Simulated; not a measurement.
System: NCO, charge 0, doublet. NCO (SMILES N#C[O], doublet).
B3LYP-D3(BJ)/def2-TZVP minimum from the program:
```
C
O 1 1.1754
N 1 1.2216 2 180.00
```
Charge 0, spin multiplicity 2.

Quantity: enthalpy of formation at 298 K (by atomisation, with harmonic B3LYP-D3(BJ) thermal terms and the atoms' measured values of the G2/97 table; no spin-orbit terms), in kcal/mol. UHF or UKS for unpaired electrons; spin-orbit terms are left out. CBS(X,Y): correlation extrapolated as X^-3, Hartree-Fock from the larger set (Q,5: extrapolated as (X+1)exp(-9√X)). A bracket is a step between two methods taken in the basis named. The functionals are non-relativistic, so their misses hold any scalar relativity. Double hybrids freeze cores in their MP2 part. 'core' is core correlation in cc-pwCVTZ, 'X2C' scalar relativity in cc-pVTZ-DK, both at CCSD(T). The UHF reference of NCO (N#C[O], doublet) is spin-contaminated (<S^2> up to 0.10 over the pure value in the sets run).

Measured: 30.4 kcal/mol, 127.4 kJ/mol (Active Thermochemical Tables 1.112 (ions: stationary electron), as tabulated in the package chemicals); atomic spin-orbit terms, which the calculations lack, would raise the computed values.

Q: How far off this value is PBE/def2-TZVPD, in which direction, and which of these levels come nearer: r2SCAN/def2-TZVPD, PBE0/def2-TZVPD, wB97M-V/def2-TZVPD, B2PLYP/def2-TZVPD, CCSD(T)/CBS(cc-pVQZ,cc-pV5Z) + core + X2C, CCSD(T)/CBS(cc-pVQZ,cc-pV5Z) + [CCSDT(Q) - CCSD(T)]/cc-pVTZ + core + X2C?

A: PBE gives -1.7 kcal/mol, 32.1 kcal/mol below it. Errors of the others: r2SCAN/def2-TZVPD -7.4; PBE0/def2-TZVPD -7.1; wB97M-V/def2-TZVPD -4.1; B2PLYP/def2-TZVPD -1.9; CCSD(T)/CBS(cc-pVQZ,cc-pV5Z) + core + X2C 0.9; CCSD(T)/CBS(cc-pVQZ,cc-pV5Z) + [CCSDT(Q) - CCSD(T)]/cc-pVTZ + core + X2C -0.2 kcal/mol. Nearer than PBE: r2SCAN/def2-TZVPD, PBE0/def2-TZVPD, wB97M-V/def2-TZVPD, B2PLYP/def2-TZVPD, CCSD(T)/CBS(cc-pVQZ,cc-pV5Z) + core + X2C, CCSD(T)/CBS(cc-pVQZ,cc-pV5Z) + [CCSDT(Q) - CCSD(T)]/cc-pVTZ + core + X2C.
